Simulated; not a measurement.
Reactions of `O[SiH](O)C[SiH](O)Cl`.

Computed with an electronic-structure code on PBE0-D4/def2-TZVP structures; ΔE is electronic, products minus reactants. CCSD(T)/CBS adds triple-zeta CCSD(T) − MP2 to the extrapolated MP2 energy (def2 sets, frozen cores). This one scheme is used for every species. Functionals use def2-TZVPP. For Br, Ge outer-core shells are correlated without core-valence functions, which leaves a few kJ/mol of doubt a bond. Scalar relativity is left out up to krypton. One conformer a species, not always the lowest.

| reaction | CCSD(T)/CBS(def2) (kJ/mol) |
| --- | --- |
| `O[SiH](O)C[SiH](O)Cl` + CH₃OH → `CO[SiH](O)Cl` + `C[SiH](O)O` | -79 |
| `O[SiH](O)C[SiH](O)Cl` + `[OH][GeH3]` → `O[SiH](Cl)[O][GeH3]` + `C[SiH](O)O` | ? |
| `O[SiH](O)C[SiH](O)Cl` + `[SiH3]S` → `O[SiH](O)S[SiH3]` + `C[SiH](O)Cl` | -37 |
| `O[SiH](O)C[SiH](O)Cl` + `[OH][GeH3]` → `O[SiH](O)[O][GeH3]` + `C[SiH](O)Cl` | -101 |
| `O[SiH](O)C[SiH](O)Cl` + HCl → `O[SiH](Cl)CCl` + `O[SiH2]O` | ? |
| `O[SiH](O)C[SiH](O)Cl` + HBr → `O[SiH](Cl)Br` + `C[SiH](O)O` | ? |
| `O[SiH](O)C[SiH](O)Cl` + `O[Si](O)(F)F` → `O[SiH](Cl)O[Si](O)(F)F` + `C[SiH](O)O` | -97 |
| `O[SiH](O)C[SiH](O)Cl` + CH₃SH → `CS[SiH](O)O` + `C[SiH](O)Cl` | -30 |
| `O[SiH](O)C[SiH](O)Cl` + `O[SiH2]S` → `O[SiH2]S[SiH](O)O` + `C[SiH](O)Cl` | -41 |

Q: Fill in the missing values. (Estimate.)

A: the program gave: `O[SiH](O)C[SiH](O)Cl` + `[OH][GeH3]` → `O[SiH](Cl)[O][GeH3]` + `C[SiH](O)O`: -98.7 kJ/mol; `O[SiH](O)C[SiH](O)Cl` + HCl → `O[SiH](Cl)CCl` + `O[SiH2]O`: +116.0 kJ/mol; `O[SiH](O)C[SiH](O)Cl` + HBr → `O[SiH](Cl)Br` + `C[SiH](O)O`: -60.5 kJ/mol.

Largest T1 diagnostic: 0.012, for `O[SiH2]S[SiH](O)O`.

Wall times of runs on species here (2 to 14 atoms): PBE0-D4/def2-TZVPP single point (21 runs), 0.2 to 11 s each on 2 to 4 threads, plus one NVIDIA H100 GPU for 2 of the runs; PBE0-D4/def2-TZVP vibrational analysis (14 runs), 1.5 s to 2.9 min each on 2 to 4 threads, plus one NVIDIA H100 GPU for one of the runs. They ran on various AMD EPYC, Arm Neoverse and Intel Xeon processors (where recorded). Some hosts and some GPUs were shared with other jobs. The program was a development build.
